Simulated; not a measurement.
Consider the formal exchange of groups at the Si–C bond: `C=C(F)[SiH2][SeH]` + `[SiH3]Cl` → `[SiH3][SiH2][SeH]` + `C=C(F)Cl`.

Calculated with an electronic-structure code (gas phase, PBE0-D4/def2-TZVP geometries, no zero-point term in ΔE). CCSD(T)/CBS adds triple-zeta CCSD(T) − MP2 to the extrapolated MP2 energy (def2 sets, frozen cores). This one scheme is used for every species. Functionals use def2-TZVPP. For Se outer-core shells are correlated without core-valence functions, which leaves a few kJ/mol of doubt a bond. Scalar relativity is left out up to krypton. Each species was taken in one conformer, which may not be the lowest.

CCSD(T)/CBS gives +148.6 kJ/mol.

(1) Another level gave +136.3 kJ/mol. Which?
A. PBE/def2-TZVPP
B. ωB97X-V/def2-TZVPP
C. r2SCAN-D4/def2-TZVPP
D. MP2/def2-TZVPP

Largest T1 diagnostic among the species: 0.011.

## Answers

(1) C. r2SCAN-D4 136.3, MP2/def2-TZVPP 152.7, ωB97X-V 141.7, PBE 120.9 kJ/mol.

In def2-TZVPP, CCSD(T) changes the Hartree–Fock value by −22.1 kJ/mol (the triples alone add −3.5 kJ/mol) and MP2 changes it by −13.8 kJ/mol. From PBE to PBE0 (25 % exact exchange), in def2-TZVPP and without D4, ΔE moves by +9.0 kJ/mol.

CCSD(T)/CBS has its own doubt, a few kJ/mol and more with outer-core shells, so smaller differences from it don't rank the levels.

Wall times of runs on species here (5 to 10 atoms): PBE0-D4/def2-TZVPP single point (4 runs), 1.1 to 4.7 s each on 2 to 4 threads; PBE0-D4/def2-TZVP vibrational analysis (3 runs), 13 s to 3 min each on 2 threads. The processor was Arm Neoverse V1 (where recorded). Some hosts were shared with other jobs. The program was a development build.
